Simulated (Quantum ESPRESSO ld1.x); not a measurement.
Values are calculated unless marked as measured or tabulated.
Species: Po45+. Configuration: [Kr] 4d3. Code: ld1.x of Quantum ESPRESSO 7.5. Model: Dirac Kohn-Sham, BLYP, spin-unpolarised, spherical densities, point nucleus; open shells are shared between the two j in proportion to 2j + 1.

Radial electron density D(r) = 4 pi r^2 rho(r):

r (bohr),D(r) (e/bohr)
0.0008772,12.03
0.001133,17.25
0.001464,24.44
0.001891,34.06
0.002442,46.49
0.003155,61.76
0.004075,79.25
0.005264,97.33
0.0068,113.1
0.008784,123.1
0.01135,124.4
0.01466,118.1
0.01893,111.1
0.02446,114.2
0.03159,132.3
0.04114,154.1
0.05314,154.8
0.06864,132.7
0.08867,120.9
0.1145,137.6
0.148,137.4
0.1911,90.28
0.2469,53.06
0.3189,49.93
0.412,34.11
0.5322,9.928
0.6874,1.022
0.888,0.03085
1.147,0.0001970

D(r) has 4 maxima, at r = 0.0104, 0.0471, 0.131, 0.302 bohr, and minima at 0.0205, 0.0859, 0.281 bohr, inside which lie 2.04, 11.00, 29.83 electrons.

Time and hardware: the run behind this took 1.1 s on one thread (processor not recorded).
